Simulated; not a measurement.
A set of 12 reactions (ligand exchange), with CCSD(T)/CBS values in kJ/mol:

```
                                                      reaction      ΔE
     `C[CH]([AlH2])B(O)Cl` + HCl → `OB(Cl)Cl` + `C[CH2][AlH2]`   -33.2
              `C[CH2][Cd][Cl]` + CH₃OH → `C[O][Cd][Cl]` + `CC`   -13.4
  `[CH3][AlH][SiH2]Cl` + CH₃SH → `[CH3][AlH][S]C` + `[SiH3]Cl`  -113.9
      `C[CH]([AlH2])B(O)Cl` + NH₃ → `NB(O)Cl` + `C[CH2][AlH2]`   -64.8
                `[OH][Ge][F]` + `CNC` → `C[N](C)[Ge][F]` + H₂O     6.8
    `O[Si](Cl)(Cl)O[SiH3]` + H–F → `O[Si](F)(Cl)O[SiH3]` + HCl   -48.1
`[F][Ti]([F])([F])[SeH]` + H–F → `[F][Ti]([F])([F])[F]` + H₂Se   -62.2
                   `C/C(BN)=C\F` + `OCF` → `NBOCF` + `C/C=C\F`   -83.6
                        `BSB(O)Cl` + CH₃OH → `COB(O)Cl` + `BS`   -89.4
               `C[SiH2]N[SiH3]` + H–F → `F[SiH2]N[SiH3]` + CH₄  -156.0
                              `BB(C)F` + HCl → `BB(C)Cl` + H–F    32.3
                  `C[B](C)[ZnH]` + CH₃SH → `C[S][ZnH]` + `CBC`  -120.9
```

Isolated molecules relaxed with PBE0-D4/def2-TZVP; ΔE leaves out vibrations. CCSD(T)/CBS adds triple-zeta CCSD(T) − MP2 to the extrapolated MP2 energy (def2 sets, frozen cores). This one scheme is used for every species. Double bonds are as drawn, so ΔE can hold a change between cis and trans. Functionals use def2-TZVPP. B3LYP here is the variant with VWN-RPA as its local correlation; programs differ in this. Elements past krypton have def2 core potentials. For Cd, Ge, Se, Ti outer-core shells are correlated without core-valence functions, which leaves a few kJ/mol of doubt a bond. Scalar relativity is left out up to krypton. Each species was taken in one conformer, which may not be the lowest. Close contacts that the SMILES don't draw, and that count in the energies: Cl···Al 2.56 Å in `C[CH]([AlH2])B(O)Cl`.

Task: Give the mean, mean absolute and largest difference (level minus CCSD(T)/CBS, kJ/mol) for: PBE-D4, PBE0-D4, B3LYP-D4, ωB97X-V, B2PLYP, PBE0, B3LYP, HF/def2-TZVPP, MP2/def2-TZVPP, SCS-MP2/def2-TZVPP, SCS-MP2/def2-QZVPP, HF/CBS(def2), MP2/CBS(def2), CCSD/CBS(def2). (Best estimate.)

Result: the program gave:
```csv
level,mean,mean absolute,largest
PBE-D4,5.3,6.9,13.3
PBE0-D4,3.5,4.7,10.0
B3LYP-D4,-1.9,5.6,-11.7
ωB97X-V,-1.9,6.8,-24.6
B2PLYP,-3.9,7.3,-12.0
PBE0,1.8,4.6,10.9
B3LYP,-4.9,11.5,-19.3
HF/def2-TZVPP,-14.1,22.5,-39.5
MP2/def2-TZVPP,0.3,2.8,10.7
SCS-MP2/def2-TZVPP,-2.5,4.7,-9.2
SCS-MP2/def2-QZVPP,-2.7,3.8,-6.8
HF/CBS(def2),-15.0,23.4,-39.3
MP2/CBS(def2),0.6,5.3,-10.4
CCSD/CBS(def2),-2.2,3.7,-7.6
```

The largest T1 diagnostic in the set is 0.023, for `[F][Ti]([F])([F])[F]` (customary mark 0.02).

CCSD(T)/CBS is a level of theory with its own doubt, and the functionals carry their triple-zeta basis error, so these figures describe this set and don't rank the functionals.

Wall-clock times of runs on species here (2 to 13 atoms): PBE0-D4/def2-TZVPP single point (39 runs), 0.15 to 9.6 s each on 2 to 4 threads, plus one NVIDIA H100 GPU for 3 of the runs; wB97X-V/def2-TZVPP single point (39 runs), 0.4 to 22 s each on 2 to 4 threads, plus one NVIDIA H100 GPU for 3 of the runs; CCSD(T)/def2-QZVPP single point (14 runs), 0.75 s to 4.8 min each on 2 to 4 threads, plus one NVIDIA H100 GPU for 3 of the runs; PBE0-D4/def2-TZVP vibrational analysis (32 runs), 0.8 s to 5.8 min each on 2 to 4 threads, plus one NVIDIA H100 GPU for one of the runs. They ran on various AMD EPYC, Arm Neoverse and Intel Xeon processors (where recorded). Some hosts and some GPUs were shared, and the program was a development build.
